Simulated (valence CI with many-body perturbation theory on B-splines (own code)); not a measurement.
## Og87+: electric-dipole lines

Method: configuration interaction combined with many-body perturbation theory (CI+MBPT): three valence electrons over a frozen Dirac-Fock core [Ar] 3d10, radial functions for each j: 11 s, 11 p, 9 d, 7 f, 5 g, 2 h, 1 i, with the one-electron correlation potential Σ1, the two-electron term Σ2, the three-electron term Σ3, Breit, model QED; selected CI, second order for the rest (own B-spline code, finite nucleus).

The last digits are not significant, and no measured levels were compared; by estimate large intervals hold to a few tenths of a per cent, small ones and those within an open d or f shell to about a per cent. The list stops below the first excitations out of the core. The start configuration was taken from a lighter ion of the sequence.

Lines 1 to 50 of 267 in falling wavelength, among levels below 28173 × 10³ cm⁻¹, chosen from the strongest by gf and those to the six lowest levels. Wavelengths and rates use the calculated energies. Electric multipoles are in the length gauge, E1 and E2 with the static RPA response of the core. Weak lines are less certain than strong ones. Lines between different terms over intervals too small for the method are left out, as are lines whose strength nearly cancels. The highest levels of a list are the least certain.

Levels are named by their leading jj configuration (3d3/2^4 stands for four electrons in 3d with j = 3/2), which in mixed levels can hold well under half, so a name can repeat and another be missing. Letters in brackets count levels of one name in rising energy.

```csv
λ vac (Å),Upper,Lower,A (s⁻¹),S (a.u.)
67.33,(4p1/2 4p3/2 4d3/2) J=5/2 [a],(4s 4p3/2 4d3/2) J=3/2 [b],1.19e+10,1.08e-02
64.92,(4p1/2 4p3/2 4d3/2) J=7/2,(4s 4p3/2 4d3/2) J=5/2 [b],2.42e+10,2.62e-02
64.75,(4s 4p1/2 4f5/2) J=5/2 [a],(4s^2 4f5/2) J=5/2,5.72e+09,4.60e-03
64.10,(4s 4p1/2 4p3/2) J=3/2 [a],(4s^2 4p3/2) J=3/2,7.62e+09,3.96e-03
63.80,(4s 4p1/2 4d3/2) J=5/2,(4s^2 4d3/2) J=3/2,4.21e+10,3.24e-02
60.61,(4p1/2 4p3/2^2) J=3/2,(4s 4p3/2^2) J=3/2,1.31e+10,5.76e-03
59.93,(4p1/2^2 4d3/2) J=3/2,(4s 4p1/2 4d3/2) J=3/2 [b],4.00e+10,1.70e-02
59.85,(4s 4p1/2 4f5/2) J=7/2,(4s^2 4f5/2) J=5/2,6.11e+10,5.17e-02
59.79,(4p1/2 4p3/2^2) J=5/2,(4s 4p3/2^2) J=3/2,3.75e+10,2.37e-02
59.10,(4s 4p1/2 4d5/2) J=7/2,(4s^2 4d5/2) J=5/2,5.64e+10,4.60e-02
58.79,(4s 4p1/2 4p3/2) J=5/2,(4s^2 4p3/2) J=3/2,5.19e+10,3.12e-02
58.67,(4s 4p1/2 4f7/2) J=9/2,(4s^2 4f7/2) J=7/2,7.61e+10,7.58e-02
58.46,(4p1/2^2 4d3/2) J=3/2,(4s 4p1/2 4d3/2) J=1/2,3.63e+10,1.43e-02
57.84,(4p1/2 4p3/2 4d3/2) J=5/2 [a],(4s 4p3/2 4d3/2) J=5/2 [a],3.76e+10,2.15e-02
57.48,(4p1/2 4p3/2 4d3/2) J=1/2 [b],(4s 4p3/2 4d3/2) J=1/2 [b],3.07e+10,5.76e-03
57.47,(4p1/2 4p3/2 4d3/2) J=5/2 [a],(4s 4p3/2 4d3/2) J=3/2 [a],2.54e+10,1.43e-02
57.37,(4s 4p1/2 4f7/2) J=7/2 [b],(4s^2 4f7/2) J=7/2,5.84e+10,4.35e-02
57.23,(4s 4p1/2 4f5/2) J=5/2 [b],(4s^2 4f5/2) J=5/2,5.71e+10,3.17e-02
57.08,(4s 4p1/2 4f5/2) J=3/2,(4s^2 4f5/2) J=5/2,7.25e+10,2.66e-02
56.98,(4p1/2 4p3/2 4d3/2) J=5/2 [b],(4s 4p3/2 4d3/2) J=5/2 [b],2.70e+10,1.48e-02
56.64,(4p1/2 4p3/2 4d3/2) J=7/2,(4s 4p3/2 4d3/2) J=7/2,4.63e+10,3.32e-02
56.62,(4p1/2 4p3/2 4d3/2) J=3/2 [a],(4s 4p3/2 4d3/2) J=5/2 [a],2.21e+10,7.92e-03
56.60,(4s 4p1/2 4f7/2) J=5/2,(4s^2 4f7/2) J=7/2,7.29e+10,3.92e-02
56.58,(4s 4p1/2 4d3/2) J=1/2,(4s^2 4d3/2) J=3/2,7.25e+10,1.30e-02
56.57,(4p1/2^2 4p3/2) J=3/2,(4s 4p1/2 4p3/2) J=1/2,3.21e+10,1.15e-02
56.46,(4p1/2 4p3/2 4d3/2) J=3/2 [a],(4s 4p3/2 4d3/2) J=1/2 [a],1.36e+10,4.84e-03
56.27,(4s 4p1/2 4d5/2) J=5/2 [b],(4s^2 4d5/2) J=5/2,5.85e+10,3.09e-02
56.27,(4p1/2 4p3/2 4d3/2) J=3/2 [a],(4s 4p3/2 4d3/2) J=3/2 [a],4.18e+10,1.47e-02
56.26,(4p1/2 4p3/2 4d3/2) J=1/2 [a],(4s 4p3/2 4d3/2) J=1/2 [a],5.99e+10,1.05e-02
55.94,(4p1/2 4p3/2 4d3/2) J=3/2 [b],(4s 4p3/2 4d3/2) J=3/2 [b],3.28e+10,1.13e-02
55.77,(4p1/2^2 4p3/2) J=3/2,(4s 4p1/2 4p3/2) J=3/2 [b],5.86e+10,2.01e-02
55.74,(4s 4p1/2^2) J=1/2,(4s^2 4p1/2) J=1/2,1.21e+11,2.06e-02
55.63,(4s 4p1/2 4d5/2) J=3/2,(4s^2 4d5/2) J=5/2,7.44e+10,2.53e-02
55.27,(4s 4p1/2 4d3/2) J=3/2 [b],(4s^2 4d3/2) J=3/2,5.27e+10,1.75e-02
55.18,(4p1/2^2 4d5/2) J=5/2,(4s 4p1/2 4d5/2) J=3/2,5.74e+10,2.86e-02
55.08,(4p1/2 4p3/2 4d3/2) J=1/2 [b],(4s 4p3/2 4d3/2) J=3/2 [b],3.23e+10,5.32e-03
54.86,(4p1/2^2 4f5/2) J=5/2,(4s 4p1/2 4f5/2) J=3/2,7.09e+10,3.47e-02
54.72,(4p1/2^2 4f5/2) J=5/2,(4s 4p1/2 4f5/2) J=5/2 [b],8.24e+10,4.00e-02
54.68,(4p1/2 4p3/2 4d3/2) J=7/2,(4s 4p3/2 4d3/2) J=5/2 [a],1.81e+10,1.17e-02
54.57,(4p1/2^2 4d5/2) J=5/2,(4s 4p1/2 4d5/2) J=5/2 [b],7.40e+10,3.56e-02
54.45,(4p1/2 4p3/2^2) J=1/2,(4s 4p3/2^2) J=1/2,1.17e+11,1.86e-02
54.19,(4p1/2^2 4f7/2) J=7/2,(4s 4p1/2 4f7/2) J=5/2,1.01e+11,6.36e-02
53.61,(4s 4p1/2 4p3/2) J=3/2 [b],(4s^2 4p3/2) J=3/2,7.78e+10,2.37e-02
53.49,(4p1/2^2 4f7/2) J=7/2,(4s 4p1/2 4f7/2) J=7/2 [b],9.84e+10,5.95e-02
52.89,(4s 4p1/2 4p3/2) J=1/2,(4s^2 4p3/2) J=3/2,8.30e+10,1.21e-02
52.52,(4p1/2^2 4f5/2) J=5/2,(4s 4p1/2 4f5/2) J=7/2,1.54e+11,6.60e-02
52.42,(4p1/2^2 4f7/2) J=7/2,(4s 4p1/2 4f7/2) J=9/2,1.46e+11,8.30e-02
52.34,(4p1/2^2 4d3/2) J=3/2,(4s 4p1/2 4d3/2) J=5/2,1.64e+11,4.63e-02
52.15,(4p1/2^2 4d5/2) J=5/2,(4s 4p1/2 4d5/2) J=7/2,1.49e+11,6.26e-02
51.55,(4p1/2 4p3/2^2) J=3/2,(4s 4p3/2^2) J=5/2,1.25e+11,3.38e-02
```

The calculation behind this took 1.8 min on one thread of Arm Neoverse V2. The host was shared with other jobs, which can slow a run.
